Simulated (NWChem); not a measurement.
```json
[
 {"": "A", "SMILES": "[I][Rb]", "formula": "RbI", "geometry optimised at": "PBE0/def2-SVP"},
 {"": "B", "SMILES": "[NH2][Sn][OH]", "formula": "SnNH3O, singlet", "geometry optimised at": "PBE0/def2-SVP"},
 {"": "C", "SMILES": "[CH3][ZrH2][CH3]", "formula": "C2H8Zr", "geometry optimised at": "PBE0/def2-SVP"},
 {"": "D", "SMILES": "[NH]=[Mo]([OH])(=[S])[Cl]", "formula": "MoNH2SOCl", "geometry optimised at": "PBE0/def2-SVP"}
]
```

Q: Rank by dipole moment, lowest first, as NWChem gives it at B97-D/def2-SVP; def2 core potentials past Kr. Flexible species stand in one conformer each, which need not be the lowest.

A: C (1.40 D), B (2.39 D), D (3.41 D), A (11.38 D)
